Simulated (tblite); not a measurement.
Compound: C8H14Si.
Numbering: `[CH2:1]=[CH:2][C@@H:3]1[SiH2:4][CH2:5][C@H:6]1[C:7](=[CH2:8])[CH3:9]` (hydrogens: H10, H11 on C1; H12 on C2; H13 on C3; H14, H15 on Si4; H16, H17 on C5; H18 on C6; H19, H20 on C8; H21, H22, H23 on C9)

Computed geometry: GFN2-xTB, gas phase.

(1) What internal coordinates does the optimisation give?

## Answers

(1) 
| bond | length (bohr) |
| --- | --- |
| C1=C2 | 2.500 |
| C2–C3 | 2.794 |
| C3–Si4 | 3.644 |
| Si4–C5 | 3.601 |
| C5–C6 | 2.931 |
| C6–C7 | 2.837 |
| C7=C8 | 2.503 |
| C7–C9 | 2.832 |
| C3–C6 | 2.947 |
| C1–H10 | 2.035 |
| C1–H11 | 2.037 |
| C2–H12 | 2.048 |
| C3–H13 | 2.062 |
| Si4–H14 | 2.764 |
| Si4–H15 | 2.763 |
| C5–H16 | 2.057 |
| C5–H17 | 2.056 |
| C6–H18 | 2.064 |
| C8–H19 | 2.036 |
| C8–H20 | 2.035 |
| C9–H21, C9–H22, C9–H23 | 2.058 |

Bonds in one row agree within 0.02 bohr and their mean is given. A selection of angles:
| angle | degrees |
| --- | --- |
| C1–C2–C3 | 125.0 |
| C2–C3–Si4 | 116.9 |
| C2–C3–C6 | 114.9 |
| Si4–C3–C6 | 90.8 |
| C3–Si4–C5 | 77.0 |
| Si4–C5–C6 | 91.9 |
| C5–C6–C7 | 114.6 |
| C3–C6–C5 | 100.3 |
| C3–C6–C7 | 112.6 |
| C6–C7–C8 | 121.9 |
| C6–C7–C9 | 115.9 |
| C8–C7–C9 | 122.2 |

Dihedral angles: C1–C2–C3–Si4 -116° (anticlinal); C2–C3–Si4–C5 -120° (anticlinal); C3–Si4–C5–C6 2° (synperiplanar); Si4–C5–C6–C7 -123° (anticlinal); C5–C6–C7–C8 51° (synclinal); C2–C3–C6–C5 122° (anticlinal).

The C–Si distances run from 1.905 Å (Si4–C5, drawn single) to 1.928 Å (C3–Si4, drawn single), a spread of 0.023 Å. Of the pairs four or more bonds apart, C8···H17 is among the closest relative to their van der Waals radii: 2.71 Å, 93 % of the sum of Bondi's values. The C–C distances run from 1.323 Å (C1=C2, drawn double) to 1.560 Å (C3–C6, drawn single), a spread of 0.237 Å. Si4 (SiH2 silicon) has angles from 77.0° to 117.2°. The 4-membered ring C3–Si4–C5–C6 has internal angles of 77.0° to 100.3° (sum 360°, against 360° for a flat polygon); it is almost planar, 0.01 Å rms from its mean plane, widest ring torsion 2°.

Point group: C1 (no symmetry element, even within 0.4 Å). Its lowest GFN2-xTB frequency is 12i cm⁻¹, too small to tell a flat minimum from a shallow saddle. One conformer, not necessarily the lowest. 3 starts were optimised and ended at 0.00, 0.13 and 1.41 kcal/mol (GFN2-xTB); the lowest of these is shown.

Wall time of the runs with 23 atoms in the input: GFN2-xTB harmonic vibrations run, 3.5 s; GFN2-xTB geometry optimisation, 6.1 s. They ran on one thread of Intel Xeon at 2.5 GHz. The times give a sense of scale, and aren't a controlled comparison. The hosts were shared with other jobs.
